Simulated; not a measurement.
`CC(=N)[SeH]` + `[F][SnH2][SH]` → `[CH3][SnH]([F])[SH]` + `N=C[SeH]`  (formal exchange of groups at a C–C bond)

Calculated with an electronic-structure code (gas phase, PBE0-D4/def2-TZVP geometries, no zero-point term in ΔE). CBS: MP2 limit from def2 TZ/QZ plus the TZ coupled-cluster correction, frozen cores. DFT in def2-TZVPP. B3LYP here is the variant with VWN-RPA as its local correlation; programs differ in this. HSE06 is defined as in plane-wave codes. Elements past krypton have def2 core potentials. For Se, Sn outer-core shells are correlated without core-valence functions, which leaves a few kJ/mol of doubt a bond. Scalar relativity is left out up to krypton. Each species was taken in one conformer, which may not be the lowest.

`CC(=N)[SeH]`:

Cartesian coordinates in Å:
```
C -0.803 -0.267 -0.616
C 0.399 0.363 0.006
N 0.994 1.328 -0.539
Se 0.981 -0.392 1.695
H -1.662 -0.195 0.054
H -0.622 -1.326 -0.812
H -1.025 0.245 -1.552
H 1.798 1.666 -0.014
H -0.060 -1.422 1.776
```

`[F][SnH2][SH]`:

```xyz
6

F     0.201    1.528    1.319
Sn   -0.221    0.473   -0.233
S    -0.309   -1.803    0.458
H    -1.774    0.969   -0.702
H     1.075    0.771   -1.290
H     1.028   -1.938    0.449
```

`[CH3][SnH]([F])[SH]`:

Z-matrix (Å, degrees):
```
C
Sn 1 2.121
H 1 1.090 2 110.0
H 1 1.090 2 108.7 3 120.1
H 1 1.090 2 109.3 3 -120.6
F 2 1.929 1 103.6 3 -177.3
S 2 2.387 1 112.6 3 -62.0
H 2 1.701 1 119.6 3 66.6
H 7 1.344 2 93.2 1 -34.8
```

`N=C[SeH]`:

```xyz
6

N     1.372   -0.372    0.098
C     0.172   -0.064   -0.111
Se   -0.932    0.458    1.349
H     1.844   -0.630   -0.767
H    -0.339   -0.062   -1.078
H    -2.118    0.670    0.509
```

| level | ΔE (kJ/mol) | difference from CCSD(T)/CBS |
| --- | --- | --- |
| LDA (SPW92) | 3.4 | 17.1 |
| PBE-D4 | -6.9 | 6.8 |
| revPBE-D4 | -5.0 | 8.7 |
| BLYP-D4 | -9.1 | 4.6 |
| r2SCAN-D4 | -5.8 | 7.9 |
| B97M-V | 0.9 | 14.6 |
| B3LYP-D4 | -8.8 | 4.9 |
| r2SCANh-D4 | -6.0 | 7.7 |
| r2SCAN0-D4 | -6.1 | 7.6 |
| HSE06-D4 | -6.7 | 7.0 |
| BHLYP-D4 | -8.3 | 5.4 |
| CAM-B3LYP-D4 | -7.1 | 6.6 |
| ωB97X-V | -7.8 | 5.9 |
| ωB97M-V | -9.4 | 4.3 |
| B2PLYP | -10.8 | 2.9 |
| PBE-QIDH | -8.0 | 5.7 |
| PBE | -7.9 | 5.8 |
| revPBE | -11.4 | 2.3 |
| BLYP | -12.1 | 1.6 |
| r2SCAN | -5.9 | 7.8 |
| PBE0 | -7.3 | 6.4 |
| r2SCANh | -6.1 | 7.6 |
| r2SCAN0 | -6.1 | 7.6 |
| HSE06 | -7.3 | 6.4 |
| BHLYP | -8.4 | 5.3 |
| CAM-B3LYP | -7.6 | 6.1 |
| LC-ωPBE | -8.1 | 5.6 |
| RPA@PBE/def2-TZVPP | -11.1 | 2.6 |
| MP2/def2-SVP | 2.7 | 16.4 |
| CCSD(T)/def2-SVP | 3.2 | 16.9 |
| HF/def2-TZVPP | -7.2 | 6.5 |
| MP2/def2-TZVPP | -12.7 | 1.0 |
| SCS-MP2/def2-TZVPP | -12.0 | 1.7 |
| CCSD/def2-TZVPP | -11.5 | 2.2 |
| CCSD(T)/def2-TZVPP | -11.0 | 2.7 |
| HF/def2-QZVPP | -7.5 | 6.2 |
| MP2/def2-QZVPP | -14.3 | -0.6 |
| SCS-MP2/def2-QZVPP | -13.4 | 0.3 |
| HF/CBS(def2) | -7.5 | 6.2 |
| CCSD/CBS(def2) | -14.1 | -0.4 |
| CCSD(T)/CBS | -13.7 | 0 |

Largest T1 diagnostic among the species: 0.013.

Leaving LDA and LC-ωPBE aside and taking each functional with its dispersion term where it has one, the values spread over 11.7 kJ/mol, from B2PLYP to B97M-V. LDA lies +11.2 kJ/mol from PBE without D4. In def2-TZVPP, CCSD(T) changes the Hartree–Fock value by −3.9 kJ/mol (the triples alone add +0.5 kJ/mol) and MP2 changes it by −5.5 kJ/mol. From BLYP to BHLYP (50 % exact exchange), in def2-TZVPP and without D4, ΔE moves by +3.7 kJ/mol.

CCSD(T)/CBS has its own doubt, a few kJ/mol and more with outer-core shells, so smaller differences from it don't rank the levels.

Wall times of runs on species here (6 to 9 atoms): revPBE-D4/def2-TZVPP single point (4 runs), 1.2 to 1.4 s each; PBE0-D4/def2-TZVPP single point (4 runs), 1.5 to 2.2 s each; CCSD(T)/def2-SVP single point (4 runs), 1.6 to 4.2 s each; r2SCANh-D4/def2-TZVPP single point (4 runs), 3 to 3.9 s each; wB97M-V/def2-TZVPP single point (4 runs), 6.5 to 8 s each; PBE0-D4/def2-TZVP vibrational analysis (4 runs), 45 s to 2.5 min each. They ran on 2 to 4 threads of AMD EPYC 7R13 or Arm Neoverse V2 (where recorded). Some hosts were shared, and the program was a development build.
